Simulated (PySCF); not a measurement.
Mg(F)(OMe) (CH3FMgO), SMILES [F][Mg][O]C. Heavy atoms are numbered as in [Mg:1]([F:2])[O:3][CH3:4]. Hydrogens are named by the atom that carries them.

The structure is a stationary point at r2SCAN-D4/def2-SVP. The values are those of a single conformer.

All values below come from HF/def2-TZVPD (PySCF).

Atomic charges (e), one atom of each kind:

```json
[
 {"atom": "Mg1", "meta-Löwdin": "1.74", "IAO": "1.79"},
 {"atom": "F2", "meta-Löwdin": "-0.89", "IAO": "-0.91"},
 {"atom": "O3", "meta-Löwdin": "-1.05", "IAO": "-1.09"},
 {"atom": "C4 (CH3)", "meta-Löwdin": "0.00", "IAO": "-0.07"},
 {"atom": "H on C4", "meta-Löwdin": "0.07", "IAO": "0.09"}
]
```
